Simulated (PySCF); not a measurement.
**NMR parameters of Cu(hfac)(CO)**

Cu(hfac)(CO), C6HCuF6O3, point group C1.

Bonds: Cu1-O2, Cu1-O14, Cu1-C16, O2-C3, C3-C4, C3-C8, C4-F5, C4-F6, C4-F7, C8-C9, C9-C10, C9-O14, C10-F11, C10-F12, C10-F13, C16-O17. C8 carries H15.

GIAO calculations in PySCF 2.14 on the PBE0-D3(BJ)/def2-SVP structure: isolated species, non-relativistic, equivalent atoms averaged; basis pcSseg-1 (pcSseg-2 on Cu).

(1) Give the isotropic shieldings (ppm) with B3LYP, PBE, PBE0.

(2) And the chemical shifts, against references computed in the same way?

(3) Which part of the shielding of Cu1 depends on the functional?

## Answers

(1) 
```
               atoms                         environment  B3LYP    PBE   PBE0
                 Cu1                 Cu bonded to C, 2 O    468    198    518
F5/F6/F7/F11/F12/F13                fluorine bonded to C  263.0  249.9  267.0
                 O17                  oxygen bonded to C  -57.7  -50.8  -55.6
              O2/O14              oxygen bonded to C, Cu  -27.5  -31.5  -20.6
               C3/C9             carbon bonded to 2 C, O   -7.1    0.0   -1.2
                 C16              carbon bonded to Cu, O   -0.5    4.7    4.0
              C4/C10             carbon bonded to C, 3 F   54.2   51.9   61.5
                  C8             carbon bonded to 2 C, H   84.3   85.1   89.8
                 H15  hydrogen on a carbon bonded to 2 C  25.26  25.01  25.04
  HOMO–LUMO gap (eV)                                   –   4.85   3.02   5.26
```

(2) 
| atoms | nucleus, reference | B3LYP | PBE | PBE0 |
| --- | --- | --- | --- | --- |
| F5/F6/F7/F11/F12/F13 | ¹⁹F, CFCl3 | -91.1 | -105.2 | -89.8 |
| O17 | ¹⁷O, H2O | 391.7 | 385.4 | 390.1 |
| O2/O14 | ¹⁷O, H2O | 361.5 | 366.1 | 355.2 |
| C3/C9 | ¹³C, TMS | 186.3 | 180.0 | 185.6 |
| C16 | ¹³C, TMS | 179.7 | 175.3 | 180.5 |
| C4/C10 | ¹³C, TMS | 125.1 | 128.1 | 122.9 |
| C8 | ¹³C, TMS | 94.9 | 95.0 | 94.6 |
| H15 | ¹H, TMS | 6.12 | 6.19 | 6.22 |

(3) Diamagnetic: B3LYP 2408, PBE 2408, PBE0 2408 ppm; paramagnetic: B3LYP -1941, PBE -2210, PBE0 -1891 ppm. The diamagnetic part, set mainly by inner electrons, hardly moves; the paramagnetic part goes with low-lying magnetically allowed excitations and carries the spread.

The averaged O atoms aren't alike in the static structure (σ from -36 to -19 ppm); the average presumes fast exchange among these sites. Unscaled 19F shifts against computed CFCl3 carry errors that often reach 10 to 50 ppm. Unscaled 17O shifts of doubly bonded oxygen tend to come out too high, by tens of ppm or more. Experimental scales use liquid or dissolved standards, which lie at an offset from isolated H2O (liquid H2O: subtract about 36 ppm).

Wall times with 17 atoms in the input: B3LYP/pcSseg-1 Cu:pcSseg-2 NMR shielding, 85 s; PBE/pcSseg-1 Cu:pcSseg-2 NMR shielding, 1.7 min; PBE0/pcSseg-1 Cu:pcSseg-2 NMR shielding, 1.8 min. They ran on 2 threads of Intel Xeon Platinum 8488C. The times give a sense of scale, and aren't a controlled comparison. The hosts were shared, so the times are rough.
